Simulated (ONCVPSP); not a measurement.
# californium (Cf), ONCV: configuration errors across variants

- Element: californium
- Generator: ONCVPSP 4.0.1
- Type: optimised norm-conserving Vanderbilt (ONCV)
- Functional: PBE
- Relativity: non-relativistic
- Frozen core: [Xe] 4f14 5d10
- Valence charge: 20
- Reference configuration: 5f10 6s2 6p6 7s2
- Partial waves: 6s+7s: rc 2.55 bohr, ncon 4, nbas 8, qcut 4.1 1/bohr, 2 projectors; 6p: rc 1.75 bohr, ncon 4, nbas 7, qcut 5 1/bohr, 2 projectors, debl 1.7 Ha; d scattering state at 0.21 Ha: rc 1.90 bohr, ncon 5, nbas 8, qcut 4.3 1/bohr, 2 projectors, debl 3.6 Ha; 5f: rc 1.20 bohr, ncon 4, nbas 9, qcut 13 1/bohr, 2 projectors, debl 1 Ha
- Local potential: polynomial inside 1.00 bohr (lpopt 5, dvloc0 1 Ha)
- Core correction: polynomial model core, fcfact 0.2

In the d channel the program set the typed energies aside and used 0.050, 3.650 Ha.

All-electron excitation energies from the reference (eV): (1) 5f10 6s2 6p6 7s1 5.489; (2) 5f10 6s2 6p6 7s0 15.717; (3) 5f9 6s2 6p6 7s0 48.321; (4) 5f11 6s2 6p6 7s0 -1.890.

1 further variants failed, have other tests or too few solved ones, and are left out.

A true bound ghost makes a file unfit for plane-wave use even where its test errors are small: the radial tests pick states by their node count and pass the ghost by.

Errors AE − PS in meV (a dash: test not solved or not reliable):

| change | (1) | (2) | (3) | (4) | bound ghosts | GHOST(+) flags above zero |
| --- | --- | --- | --- | --- | --- | --- |
| base | -0.1 | -0.8 | -78 | +12 | s, p | s, d |
| s: qcut 2.7; p: qcut 3.3; d: qcut 2.9; f: qcut 8.6 | -0.2 | -1.9 | -25 | +61 | s, p | d, f |
| s: qcut 3.3; p: qcut 4; d: qcut 3.4; f: qcut 10.3 | -0.1 | -1.4 | -47 | +44 | s, p | s, d |
| s: qcut 3.8; p: qcut 4.7; d: qcut 4; f: qcut 12.2 | -0.1 | -1.0 | -69 | +23 | s, p | s, d |
| s: qcut 4.7; p: qcut 5.7; d: qcut 4.9; f: qcut 14.8 | -0.1 | -0.5 | -94 | -9.7 | s, p | d |

(1) Give the same row for: s: qcut 5.1; p: qcut 6.2; d: qcut 5.3; f: qcut 16.2.

Results:

(1) 0.0, -0.4, -101, -22; bound ghosts: s, p; GHOST(+) flags above zero: s, d.

Cost: 6 timed runs behind this took 4.4 to 4.5 s of wall time each (median 4.4 s), on one thread (processor not recorded).
